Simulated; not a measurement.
Relaxation of B2(CH3)4 (start arrangement: direct bond, ends eclipsed). Method: PBE-D3(BJ)/def2-TZVP, restricted.

Input:
```yaml
crystal:
  periodic: [false, false, false]
  atoms:
    - { symbol: B, position_ang: [0.0, 0.0, -0.84] }
    - { symbol: B, position_ang: [0.0, 0.0, 0.84] }
    - { symbol: C, position_ang: [1.3856, 0.0, -1.64] }
    - { symbol: H, position_ang: [2.2145, 0.0, -0.9321] }
    - { symbol: H, position_ang: [1.4439, -0.8898, -2.2668] }
    - { symbol: H, position_ang: [1.4439, 0.8898, -2.2668] }
    - { symbol: C, position_ang: [-1.3856, 0.0, -1.64] }
    - { symbol: H, position_ang: [-1.187, 0.0, -2.7117] }
    - { symbol: H, position_ang: [-1.9576, -0.8898, -1.377] }
    - { symbol: H, position_ang: [-1.9576, 0.8898, -1.377] }
    - { symbol: C, position_ang: [1.3856, 0.0, 1.64] }
    - { symbol: H, position_ang: [1.187, 0.0, 2.7117] }
    - { symbol: H, position_ang: [1.9576, -0.8898, 1.377] }
    - { symbol: H, position_ang: [1.9576, 0.8898, 1.377] }
    - { symbol: C, position_ang: [-1.3856, 0.0, 1.64] }
    - { symbol: H, position_ang: [-2.2145, 0.0, 0.9321] }
    - { symbol: H, position_ang: [-1.4439, -0.8898, 2.2668] }
    - { symbol: H, position_ang: [-1.4439, 0.8898, 2.2668] }
basis:
  gaussian: { orbitals: def2-TZVP }
hamiltonian:
  xc: pbe
  dispersion: d3bj
magnetization:
  spin_polarized: false
relax:
  f_tol: 0.004
  max_steps: 150
  escape_saddle: false
```

Output:

```
[...]
integrals: 0.20 GiB planned
1586 factors; their error is unknown
mean field: 1.46 GiB planned
mean field evaluation 1: about -5661.6983 eV, gradient 1.1e2 eV
mean field evaluation 2: about -5629.3657 eV, gradient 1.4e2 eV
mean field evaluation 4: about -5688.9708 eV, gradient 9.6e0 eV
mean field evaluation 8: about -5689.2401 eV, gradient 5.9e-2 eV
mean field evaluation 16: about -5689.1894 eV, gradient 9.0e-5 eV
mean field -5689.18939881 eV, -209.0738541351 hartree, gradient 1.0e-5 eV, S^2 0.000000; 0 other end points of the search recorded, 0 dependent functions left out
the calculation of the forces begins
reference -5689.18945134 eV, -209.0738560655 hartree; 23, 23 occupied and 235, 235 virtual orbitals, 1586 factors
relax step   1: F+E_penalty+E_count = -5689.55730713 eV  Δ(F+E_penalty+E_count) = +0.000e0 eV  max|allowed force component| = 1.585e0 eV/Å  Δτ_max = 0.0000 Å  (30 SCF iters, accepted)
these checks for a lower state are left out or cut short: starts, cluster_reference, orbital_swaps, neighbouring_geometries, increment
integrals: 0.20 GiB planned
1586 factors; their error is unknown
mean field: 1.45 GiB planned
mean field -5689.41453437 eV, -209.0821277144 hartree, gradient 1.7e-5 eV, S^2 0.000000; 0 other end points of the search recorded, 0 dependent functions left out
the calculation of the forces begins
reference -5689.41458792 eV, -209.0821296822 hartree; 23, 23 occupied and 235, 235 virtual orbitals, 1586 factors
relax step   2: F+E_penalty+E_count = -5689.77525150 eV  Δ(F+E_penalty+E_count) = -2.179e-1 eV  max|allowed force component| = 7.983e-1 eV/Å  Δτ_max = 0.1437 Å  (30 SCF iters, accepted)
these checks for a lower state are left out or cut short: starts, cluster_reference, orbital_swaps, neighbouring_geometries, increment
integrals: 0.20 GiB planned
1586 factors; their error is unknown
mean field: 1.45 GiB planned
mean field evaluation 32: about -5689.4539 eV, gradient 7.2e-3 eV
mean field -5689.45393253 eV, -209.0835755700 hartree, gradient 1.9e-5 eV, S^2 0.000000; 0 other end points of the search recorded, 0 dependent functions left out
the calculation of the forces begins
reference -5689.45398648 eV, -209.0835775527 hartree; 23, 23 occupied and 235, 235 virtual orbitals, 1586 factors
relax step   3: F+E_penalty+E_count = -5689.81502837 eV  Δ(F+E_penalty+E_count) = -3.978e-2 eV  max|allowed force component| = 1.475e-1 eV/Å  Δτ_max = 0.0503 Å  (30 SCF iters, accepted)
these checks for a lower state are left out or cut short: starts, cluster_reference, orbital_swaps, neighbouring_geometries, increment
integrals: 0.20 GiB planned
1586 factors; their error is unknown
mean field: 1.45 GiB planned
mean field -5689.45569436 eV, -209.0836403162 hartree, gradient 1.9e-5 eV, S^2 0.000000; 0 other end points of the search recorded, 0 dependent functions left out
the calculation of the forces begins
reference -5689.45574821 eV, -209.0836422950 hartree; 23, 23 occupied and 235, 235 virtual orbitals, 1586 factors
relax step   4: F+E_penalty+E_count = -5689.81722657 eV  Δ(F+E_penalty+E_count) = -2.198e-3 eV  max|allowed force component| = 3.496e-2 eV/Å  Δτ_max = 0.0213 Å  (31 SCF iters, accepted)
these checks for a lower state are left out or cut short: starts, cluster_reference, orbital_swaps, neighbouring_geometries, increment
integrals: 0.20 GiB planned
1586 factors; their error is unknown
mean field: 1.45 GiB planned
mean field -5689.45597085 eV, -209.0836504770 hartree, gradient 1.9e-5 eV, S^2 0.000000; 0 other end points of the search recorded, 0 dependent functions left out
the calculation of the forces begins
reference -5689.45602469 eV, -209.0836524557 hartree; 23, 23 occupied and 235, 235 virtual orbitals, 1586 factors
relax step   5: F+E_penalty+E_count = -5689.81743932 eV  Δ(F+E_penalty+E_count) = -2.128e-4 eV  max|allowed force component| = 6.052e-3 eV/Å  Δτ_max = 0.0032 Å  (31 SCF iters, accepted)
these checks for a lower state are left out or cut short: starts, cluster_reference, orbital_swaps, neighbouring_geometries, increment
integrals: 0.20 GiB planned
1586 factors; their error is unknown
mean field: 1.45 GiB planned
mean field -5689.45598228 eV, -209.0836508970 hartree, gradient 1.9e-5 eV, S^2 0.000000; 0 other end points of the search recorded, 0 dependent functions left out
the calculation of the forces begins
reference -5689.45603612 eV, -209.0836528757 hartree; 23, 23 occupied and 235, 235 virtual orbitals, 1586 factors
relax step   6: F+E_penalty+E_count = -5689.81745165 eV  Δ(F+E_penalty+E_count) = -1.233e-5 eV  max|allowed force component| = 2.551e-3 eV/Å  Δτ_max = 0.0017 Å  (33 SCF iters, accepted)
integrals: 0.20 GiB planned
1586 factors; their error is unknown
mean field: 1.45 GiB planned
mean field evaluation 64: about -5689.4560 eV, gradient 7.1e-3 eV
mean field -5689.45598228 eV, -209.0836508970 hartree, gradient 1.9e-5 eV, S^2 0.000000; 1 other end points of the search recorded, 0 dependent functions left out
the calculation of the forces begins
reference -5689.45603612 eV, -209.0836528757 hartree; 23, 23 occupied and 235, 235 virtual orbitals, 1586 factors
Total energy: -5689.81750549 eV, -209.0969366300 hartree
Atom 0 at     0.036542    -0.000000    -0.877458 Å, force     0.001077    -0.000000    -0.000862 eV/Å
Atom 1 at    -0.036542     0.000000     0.877458 Å, force    -0.001077     0.000000     0.000862 eV/Å
Atom 2 at     1.396333     0.000000    -1.664519 Å, force    -0.002262    -0.000000    -0.001045 eV/Å
Atom 3 at     2.316265     0.000000    -1.063860 Å, force    -0.000572     0.000000     0.000335 eV/Å
Atom 4 at     1.426933    -0.870107    -2.347501 Å, force     0.000854    -0.000379    -0.000303 eV/Å
Atom 5 at     1.426933     0.870107    -2.347501 Å, force     0.000854     0.000379    -0.000303 eV/Å
Atom 6 at    -1.302063     0.000000    -1.700459 Å, force     0.002551     0.000000     0.000214 eV/Å
Atom 7 at    -1.203667     0.000000    -2.796593 Å, force    -0.000506    -0.000000     0.000312 eV/Å
Atom 8 at    -1.921864    -0.867327    -1.404655 Å, force     0.000073    -0.000255     0.000385 eV/Å
Atom 9 at    -1.921864     0.867327    -1.404655 Å, force     0.000073     0.000255     0.000385 eV/Å
Atom 10 at     1.302063     0.000000     1.700459 Å, force    -0.002551    -0.000000    -0.000214 eV/Å
Atom 11 at     1.203667     0.000000     2.796593 Å, force     0.000506     0.000000    -0.000312 eV/Å
Atom 12 at     1.921864    -0.867327     1.404655 Å, force    -0.000073    -0.000255    -0.000385 eV/Å
Atom 13 at     1.921864     0.867327     1.404655 Å, force    -0.000073     0.000255    -0.000385 eV/Å
Atom 14 at    -1.396333    -0.000000     1.664519 Å, force     0.002262     0.000000     0.001045 eV/Å
Atom 15 at    -2.316265     0.000000     1.063860 Å, force     0.000572    -0.000000    -0.000335 eV/Å
Atom 16 at    -1.426933    -0.870107     2.347501 Å, force    -0.000854    -0.000379     0.000303 eV/Å
Atom 17 at    -1.426933     0.870107     2.347501 Å, force    -0.000854     0.000379     0.000303 eV/Å
Dipole moment:     0.000000     0.000000     0.000000 e Å
```

Vibrations at the relaxed geometry, end of the output:

```
Atom 11 at     1.203667     0.000000     2.796593 Å, force     0.000372    -0.000000    -0.000370 eV/Å
Atom 12 at     1.921864    -0.867327     1.404655 Å, force    -0.000239    -0.000221    -0.000555 eV/Å
Atom 13 at     1.921864     0.867327     1.404655 Å, force    -0.000239     0.000221    -0.000555 eV/Å
Atom 14 at    -1.396333     0.000000     1.664519 Å, force     0.002170     0.000000     0.000976 eV/Å
Atom 15 at    -2.316265     0.000000     1.063860 Å, force     0.000344    -0.000000    -0.000504 eV/Å
Atom 16 at    -1.426932    -0.870107     2.347501 Å, force    -0.000831    -0.000351     0.000296 eV/Å
Atom 17 at    -1.426932     0.870107     2.347501 Å, force    -0.000831     0.000351     0.000296 eV/Å
Dipole moment:    -0.000000    -0.000000    -0.000000 e Å
Vibrations: -125.47 -97.21 -71.99 64.80 76.69 157.30 239.01 250.54 324.68 340.15 417.94 522.41 585.45 625.49 741.75 756.43 810.74 818.88 828.00 904.88 1004.57 1090.02 1125.20 1156.13 1251.30 1257.92 1259.94 1270.65 1389.75 1393.51 1393.78 1394.56 1402.08 1405.89 1410.66 1411.32 2928.92 2928.96 2930.43 2931.79 2975.56 2975.71 2977.61 2977.66 3023.13 3023.17 3038.80 3039.57 cm⁻¹, zero-point energy 4.019177 eV
```

Outcome: the network of the start is kept, and the end is three-dimensional, 17 bonds (2 B with 3 neighbours, 4 C with 4 neighbours); saddle of order 3, 126i, 97i, 72i cm⁻¹. The symmetry of the start probably held the run here. Following the imaginary modes down leads 0.357 eV lower, to a minimum (network as at the start; three-dimensional, 17 bonds (2 B with 3 neighbours, 4 C with 4 neighbours) CB(C)B(C)C; D2). Bonds are judged by distance (1.2 times the sum of covalent radii, 1.32 for bridging hydrogen, 1.5 where pieces are held stiffly; atoms across a flat four-ring of two O, N, S or halogen bridges, and doubly bridged s-block atoms, are not joined).
